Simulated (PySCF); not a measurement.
CHN, charge +1, doublet, at the geometry optimised at the base level (a state made from the parent by changing its charge; the spin is typed, not shown lowest). Base run: HF/cc-pVDZ, frequencies (PySCF).

The PySCF input:
```python
from pyscf import gto, scf
from pyscf.hessian import thermo

mol = gto.Mole()
mol.atom = '''
    C     0.00000000    0.00000000    0.51671034
    N    -0.00000000   -0.00000000   -0.67267505
    H     0.00000000    0.00000000    1.60846332
'''
mol.basis = 'cc-pvdz'
mol.charge = 1
mol.spin = 1
mol.verbose = 3
mol.build()

mf = scf.UHF(mol)
mf.kernel()
hess = mf.Hessian().kernel()
freq = thermo.harmonic_analysis(mf.mol, hess)
thermo.dump_normal_mode(mf.mol, freq)
th = thermo.thermo(mf, freq['freq_au'], 298.15, 101325)
thermo.dump_thermo(mf.mol, th)
```

Each row names what was changed in the base input (with any setting that the change needs).

```csv
change,"lowest frequency (cm⁻¹, imaginary negative)",highest frequency (cm⁻¹),ZPE (kcal/mol),G - E (kcal/mol),S (cal/mol/K),symmetry number,outcome
base,786,3366,10.06,-2.54,49.5,1,converged
temperature (K) = 1500,786,3366,10.06,-74.29,66.7,1,converged
"geometry = the start, not optimised at this level",758,3297,10.72,-1.82,49.3,1,converged
temperature (K) = 1000,786,3366,10.06,-42.13,61.6,1,converged
isotope = D at atom 3,627,2632,8.31,-,-,-,converged
"basis, same geometry = def2-TZVP",845,3251,9.96,-2.63,49.4,1,converged
pressure (Pa) = 100,786,3366,10.06,-6.64,63.3,1,converged
rotations projected out = off,-5,3366,10.06,-2.54,49.5,1,converged
"geometry = optimised, then displaced by 0.05 Å",-,-,-,-,-,-,not converged
```

Harmonic values, unscaled, for an ideal gas; the base geometry was optimised at the base level, and rows that don't name a geometry use it.

Open shells are given as the SCF converged; they aren't shown to be the lowest states, and a large step between rows can be another state.
